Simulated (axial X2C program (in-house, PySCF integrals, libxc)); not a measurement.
**Photoelectron levels of MtB by EOM-IP-CCSD**

Calculated with an in-house all-electron X2C program for linear molecules (integrals from PySCF): two-component X2C with atomic mean-field Coulomb and Gaunt terms, Gaussian nuclei, basis Mt dyall-cv3z, B dyall-v3z with contracted cores.

R = 1.732 Å (0.920 times 1.883 Å, the PBE0 minimum at charge 0 for the lowest determinant).

Vertical ionisation energies of MtB to the states of MtB⁺:

| Ω of MtB⁺ | vertical IE (eV) | above lowest (cm⁻¹) | ionised spinor | one-hole weight |
| --- | --- | --- | --- | --- |
| 1/2 | 8.649 | 0 | 33% B pσ, 27% Mt pσ, 23% B sσ | 0.93 |
| 1/2 | 11.168 | 20314 | 40% Mt dσ, 30% Mt sσ, 14% Mt dπ | 0.90 |
| 3/2 | 11.187 | 20471 | 55% Mt dπ, 24% Mt dδ, 16% B pπ | 0.93 |
| 1/2 | 12.722 | 32849 | 66% Mt dπ, 12% B pπ, 9% Mt sσ | 0.77 |
| 3/2 | 12.845 | 33839 | 74% Mt dδ, 20% Mt dπ | 0.85 |

This point took 19 s on 1 thread of Arm Neoverse N1 (shared host).

Reference electrons by ω block (each with its −ω partner): 1/2: 31, 3/2: 17, 5/2: 7, 7/2: 2. 12 electrons of MtB correlated (inner shells frozen), 94 natural virtual spinors (a truncated set); levels can be off by some tenths of an eV. Roots sought by Ω: (1/2: 4, 3/2: 3, 5/2: 1); rows need 60 % one-particle weight and stop where some Ω has no more roots. Missing are any skipped roots, higher Ω and states of a further excitation; these come out far too high here and may in truth be low or lowest. T1 of the reference 0.024 (Lee–Taylor). Number of frozen shells: Mt 6 s, 5 p, 3 d, 2 f; B 1 s.
